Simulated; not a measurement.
`C#C[O][GeH2][SiH3]` + `C[Se][GaH][Cl]` → `[SiH3][Se][GaH][Cl]` + `C#C[O][GeH2][CH3]`  (redistribution)

Computed with an electronic-structure code on PBE0-D4/def2-TZVP structures; ΔE is electronic, products minus reactants. CBS: MP2 limit from def2 TZ/QZ plus the TZ coupled-cluster correction, frozen cores. Functionals use def2-TZVPP. B3LYP here is the variant with VWN-RPA as its local correlation; programs differ in this. For Ga, Ge, Se outer-core shells are correlated without core-valence functions, which leaves a few kJ/mol of doubt a bond. Scalar relativity is left out up to krypton. Each species was taken in one conformer, which may not be the lowest.

Task: Is it downhill or uphill in electronic energy at CCSD(T)/CBS, and by how much? (An estimate is asked.)

Result: Computed: Downhill: ΔE = -96.1 kJ/mol.

Task: What do these levels give: PBE-D4, r2SCAN-D4, ωB97X-V, PBE, r2SCAN, B3LYP, HF/def2-TZVPP, MP2/def2-TZVPP, CCSD/def2-TZVPP, CCSD(T)/def2-TZVPP, MP2/def2-QZVPP, HF/CBS(def2)? (An estimate is asked.)

Result: Computed: PBE-D4 -80.2, r2SCAN-D4 -90.4, ωB97X-V -90.9, PBE -81.9, r2SCAN -90.8, B3LYP -87.8, HF/def2-TZVPP -104.6, MP2/def2-TZVPP -101.3, CCSD/def2-TZVPP -94.8, CCSD(T)/def2-TZVPP -93.0, MP2/def2-QZVPP -103.2, HF/CBS(def2) -104.8 kJ/mol.

Largest T1 diagnostic among the species: 0.013.

From PBE to PBE0 (25 % exact exchange), in def2-TZVPP and without D4, ΔE moves by −7.8 kJ/mol. In def2-TZVPP, CCSD(T) changes the Hartree–Fock value by +11.6 kJ/mol (the triples alone add +1.8 kJ/mol) and MP2 changes it by +3.3 kJ/mol.

Wall-clock times of runs on species here (8 to 11 atoms): PBE-D4/def2-TZVPP single point (4 runs), 2.2 to 4.3 s each on 2 to 4 threads; PBE0-D4/def2-TZVP vibrational analysis (3 runs), 2.1 to 4 min each on 2 to 4 threads, plus one NVIDIA H100 GPU for 2 of the runs. They ran on various AMD EPYC and Arm Neoverse processors (where recorded). Some hosts and some GPUs were shared, so the times are rough. The program was a development build.
